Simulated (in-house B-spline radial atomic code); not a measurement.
RPA and G0W0 for Pa⁵⁺, [Xe] 4f14 5d10 6s2 6p6, as one setting changes: the highest l of the empty states. Start: PBE. A dash marks a level of low quasi-particle weight. Computed with an all-electron radial atomic-structure program (B-spline basis): all electrons, scalar-relativistic (spin-free one-electron X2C), finite nucleus, each spin shell either full or empty, empty states to the listed l with an (l + 1/2)⁻⁴ tail; G0W0 by contour deformation at full frequency.

Without the two-electron picture change, the correlation of inner shells comes somewhat too large for so heavy an element.

Spin-orbit coupling, left out, splits p levels strongly here.

```csv
highest l of the empty states,RPA summed (Eh),RPA extrapolated (Eh),G0W0 level (eV)
5,-6.7949,-8.007,6p -76.77
6,-7.2407,-8.0062,6p -76.76
7,-7.483,-7.9783,6p -76.75
8,?,?,?
9,-7.703,-7.9242,6p -76.74
10,?,?,?
11,-7.7864,-7.8961,6p -76.73
```

Task: What belongs in the row for 10?

Result: RPA summed (Eh): -7.7538; RPA extrapolated (Eh): -7.9076; G0W0 level (eV): 6p -76.73.

Task: What belongs in the row for 8?

Result: RPA summed (Eh): -7.6211; RPA extrapolated (Eh): -7.9488; G0W0 level (eV): 6p -76.74.

Timing: 7 timed runs behind this needed 5.8 to 10 s of wall time each (median 8.1 s), on one thread (processor not recorded).
